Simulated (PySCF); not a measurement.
C₂H₃O₂ (SMILES CO[C]=O), doublet, at a GFN2-xTB geometry.

Input for PySCF:
```python
from pyscf import gto, scf, dft

mol = gto.M(
    atom='''
C    -0.933878   -0.065412    0.013184
O    -0.952587   -1.261701    0.004908
O    -0.028036    0.834302    0.006372
C     1.384468    0.450471   -0.017018
H     1.943523    1.381171   -0.018539
H     1.612003   -0.142538    0.867617
H     1.585926   -0.129789   -0.916310
''',
    basis='sto-3g',
    charge=0,
    spin=1,
    verbose=4,
)

mf = dft.UKS(mol)
mf.xc = 'mn15'
mf.kernel()
mf.analyze()
```

### Question
What does this run give for the nuclear repulsion energy, number of basis functions, <S^2>, total energy?

### Answer

| Property | Value |
|---|---|
| nuclear repulsion energy | 113.1216 Eh |
| number of basis functions | 23 |
| <S^2> | 0.752 |
| total energy | -224.1615 Eh |

These values belong to the state on which the SCF converged, which isn't shown to be the lowest.
